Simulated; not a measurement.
Consider the substitution at a C–N bond: `CC1=[N+](C)[B-](C)(Cl)N1C` + H₂S → `C/N=C(\C)S` + `CNB(C)Cl`.

Computed with an electronic-structure code on PBE0-D4/def2-TZVP structures; ΔE is electronic, products minus reactants. CCSD(T)/CBS is the MP2 limit (def2-TZVPP, def2-QZVPP) plus CCSD(T) − MP2 in def2-TZVPP, frozen cores. This one scheme is used for every species. DFT in def2-TZVPP. B3LYP here is the variant with VWN-RPA as its local correlation; programs differ in this. Each species was taken in one conformer, which may not be the lowest.

`CC1=[N+](C)[B-](C)(Cl)N1C`:

Cartesian coordinates in Å:
```
C -0.344 -1.275 -1.860
C -0.003 -0.544 -0.617
N 0.774 0.515 -0.475
C 1.237 1.442 -1.456
B 0.418 0.517 1.069
C -0.396 1.768 1.600
Cl 1.854 0.035 2.129
N -0.414 -0.755 0.621
C -0.933 -1.930 1.242
H 0.558 -1.478 -2.439
H -1.012 -0.670 -2.478
H -0.842 -2.217 -1.637
H 1.268 0.981 -2.446
H 2.247 1.772 -1.205
H 0.596 2.330 -1.512
H 0.241 2.655 1.654
H -0.778 1.590 2.609
H -1.250 2.003 0.955
H -1.806 -1.686 1.853
H -0.178 -2.381 1.895
H -1.236 -2.671 0.499
```

H₂S:

```xyz
3

S     0.083    0.490   -0.370
H    -0.482    0.321    0.834
H     0.399   -0.810   -0.464
```

`C/N=C(\C)S`:

Z-matrix (Å, degrees):
```
C
N 1 1.445
H 1 1.097 2 112.3
H 1 1.090 2 109.1 3 119.6
H 1 1.097 2 112.1 3 -120.9
C 2 1.262 1 118.3 3 59.1
S 6 1.764 2 120.1 1 179.9
C 6 1.501 2 126.6 1 -0.0
H 7 1.343 6 94.8 2 0.0
H 8 1.089 6 112.2 2 179.8
H 8 1.093 6 110.0 2 58.8
H 8 1.093 6 109.9 2 -59.2
```

`CNB(C)Cl`:

Z-matrix (Å, degrees):
```
C
N 1 1.444
H 1 1.088 2 109.4
H 1 1.094 2 111.3 3 119.6
H 1 1.094 2 111.3 3 -119.6
B 2 1.389 1 129.4 3 0.4
H 2 1.008 1 114.1 3 -179.7
Cl 6 1.788 2 118.9 1 -0.0
C 6 1.565 2 122.8 1 180.0
H 9 1.093 6 113.2 2 0.2
H 9 1.094 6 110.5 2 121.6
H 9 1.094 6 110.5 2 -121.2
```

| species | B3LYP-D4 energy (Eh) |
| --- | --- |
| `CC1=[N+](C)[B-](C)(Cl)N1C` | -792.59360 |
| H₂S | -399.42766 |
| `C/N=C(\C)S` | -571.57622 |
| `CNB(C)Cl` | -620.44322 |

Problem. Work out ΔE.

Solution. ΔE = (-571.57622) + (-620.44322) − (-792.59360) − (-399.42766) = 0.00182 Eh = +0.05 eV. CCSD(T)/CBS gives +0.08 eV.

Largest T1 diagnostic among the species: 0.013.

From PBE to PBE0 (25 % exact exchange), in def2-TZVPP and without D4, ΔE moves by +0.07 eV. The D4 term adds +0.16 eV with B3LYP and +0.10 eV with PBE0; it sums over pairs of atoms, weighted by their polarisabilities, and B3LYP, whose exchange is more repulsive, gets the larger term.

Wall-clock times of runs on species here (3 to 21 atoms): PBE0-D4/def2-TZVPP single point (4 runs), 0.25 to 6.5 s each on 2 to 4 threads, plus one NVIDIA H100 GPU for one of the runs; CCSD(T)/def2-QZVPP single point, 8 s on 2 threads; PBE0-D4/def2-TZVP relaxation (4 runs), 0.6 s to 2.5 min each on 2 to 4 threads, plus one NVIDIA H100 GPU for one of the runs; CCSD(T)/def2-TZVPP single point (4 runs), 0.3 s to 3 min each on 2 to 4 threads, plus one NVIDIA H100 GPU for one of the runs. They ran on various AMD EPYC and Arm Neoverse processors (where recorded). Some hosts and some GPUs were shared with other jobs. The program was a development build.
